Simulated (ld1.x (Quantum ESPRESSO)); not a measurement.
## Cutoff test, platinum (Pt), PAW

| Quantity | Value |
| --- | --- |
| Element | Pt (Z = 78) |
| Generator | ld1.x (Quantum ESPRESSO) 7.5 |
| Type | PAW |
| Functional | PBE |
| Relativity | scalar-relativistic |
| Frozen core | [Kr] 4d10 4f14 |
| Valence charge | 18 |
| Reference configuration | 5s2 5p6 5d9 6s0.5 6p0 (charge +0.5) |
| Partial waves | 5s (bound): rcut 1.45, rcutus 1.90 bohr; 6s (bound): rcut 1.45, rcutus 1.90 bohr; 5p (bound): rcut 1.65, rcutus 2.86 bohr; 6p (bound, empty): rcut 1.65, rcutus 2.86 bohr; 5d (bound): rcut 1.95, rcutus 2.25 bohr; 5d channel at -0.05 Ry: rcut 1.95, rcutus 2.25 bohr |
| Local potential | all-electron potential smoothed inside 1.90 bohr (lloc = -2) |
| Core correction | Bessel-smoothed model core inside 1.25 bohr |
| Augmentation charge | PSQ, inside the norm-conserving radii |

The pseudo-atom Hamiltonian at the reference potential is diagonalised in spherical Bessel functions j_l(qr) that vanish at 20 bohr, with q² up to the cutoff. All-electron valence levels (Ry): 5s -7.7746, 6s -0.6734, 5p -4.4104, 6p -0.2638, 5d -0.7411.

**Question.** How do the lowest levels (Ry) of each channel move with the cutoff, and are there ghosts?

**Answer.**

```csv
cutoff (Ry),s #1,s #2,p #1,p #2,d #1,f #1,Σ f·Δε (mRy)
8,-7.6640,-0.5063,-4.4032,-0.2637,-0.5208,0.0365,2330.4
12,-7.7592,-0.5597,-4.4102,-0.2638,-0.6923,0.0365,528.9
18,-7.7738,-0.6283,-4.4104,-0.2638,-0.7392,0.0365,42.1
30,-7.7744,-0.6724,-4.4104,-0.2638,-0.7409,0.0365,3.3
40,-7.7746,-0.6729,-4.4104,-0.2638,-0.7411,0.0365,0.8
50,-7.7746,-0.6733,-4.4104,-0.2638,-0.7411,0.0365,0.3
400,-7.7746,-0.6734,-4.4104,-0.2638,-0.7411,0.0365,0.0
```

Result: no extra level below or beside the all-electron valence levels (s, p, d, f tested); 10 mRy is reached at 25 Ry and 1 mRy at 40 Ry.

Test run stopped at test 4 of 7 (negative rho).

Cost: the run behind this took 2.1 s (wall time) on one thread (processor not recorded).
